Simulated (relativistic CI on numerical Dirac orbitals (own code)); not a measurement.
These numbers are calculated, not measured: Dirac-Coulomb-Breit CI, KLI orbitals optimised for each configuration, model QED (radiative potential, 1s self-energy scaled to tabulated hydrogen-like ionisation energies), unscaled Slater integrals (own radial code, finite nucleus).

The strongest absorption lines from the ground level of an ion, among the configurations computed and to levels below about 1620 eV (vacuum wavelength in Å, gf): 10.368 (0.0036), 17.117 (0.014), 17.227 (0.017), 21.104 (1.6), 21.629 (0.015), 21.660 (1.7), 22.558 (0.011), 23.375 (0.43).

Task: Which ion is it?
A. Re⁵¹⁺
B. At⁶³⁺
C. Hg⁵⁶⁺
D. At⁶¹⁺

Result: D. At⁶¹⁺ has 24 electrons and the ground level 3s²3p⁶3d⁶ ³F4; the strongest line goes to 3s²3p⁵3d⁷ ³F°4. The pattern of lines fixes the number of electrons, and along that sequence the line energies rise steadily with the charge (about as its square where n changes within one kind of shell, about linearly where n is kept but much faster in heavy ions where fine structure, which grows about as Z⁴, sets the gap, and irregularly where shells cross), which fixes Z. Configurations outside the model, such as inner-shell arrays, can give stronger lines. At this charge energies of transitions that change n are usually good to better than 1 %, and those within a shell (Δn = 0) to a few per cent.

LS names give the leading component of a level, which can be under half, so a name can repeat, a term be missing and a line seem to break the LS rules.

The calculation behind this took 1.6 s of wall time on one thread (processor not recorded).
